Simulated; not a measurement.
Species: CH4B2O, SMILES `BBC=O` (charge 0, multiplicity 1).

Q: Give a relaxed geometry from the program with B3LYP-D3(BJ)/def2-TZVP.

A: Several could match; the one computed here: the end point of this relaxation (other conformers can exist; outside a Z-matrix the atoms follow the SMILES, hydrogens last).
Cartesian coordinates (Å) in one orientation:
```xyz
8

B     -1.432    -0.051    -0.040
B      0.087    -0.318    -0.565
C      1.371     0.312     0.097
O      1.900    -0.268     1.023
H     -2.116     0.800    -0.526
H     -1.916    -0.697     0.839
H      0.305    -1.047    -1.489
H      1.801     1.269    -0.281
```
